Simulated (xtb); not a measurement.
Cl4F2In2, singlet, at a GFN2-xTB geometry (such geometries of metal compounds can be far from the true shape).

Input for xtb:
```
$ xtb mol.xyz --gfn 2 --json

# file mol.xyz
8

In     1.75831238    -0.00995828    -0.01156671
In    -1.75831238     0.00995828     0.01156671
F      0.00783314     1.39007443    -0.00602062
Cl     2.46167576    -0.00458415     2.14435383
Cl     2.43314645    -0.02313790    -2.17655345
F     -0.00783314    -1.39007443     0.00602062
Cl    -2.43314645     0.02313790     2.17655345
Cl    -2.46167576     0.00458415    -2.14435383
```

What does this run give for the partial charges in atom order, total energy, HOMO-LUMO gap, dipole moment?


* **partial charges in atom order**: In1 0.33, In2 0.33, F3 -0.32, Cl4 0.00, Cl5 0.00, F6 -0.32, Cl7 0.00, Cl8 0.00
* **total energy**: -30.4313 Eh
* **HOMO-LUMO gap**: 3.27 eV
* **dipole moment**: 0.00 D
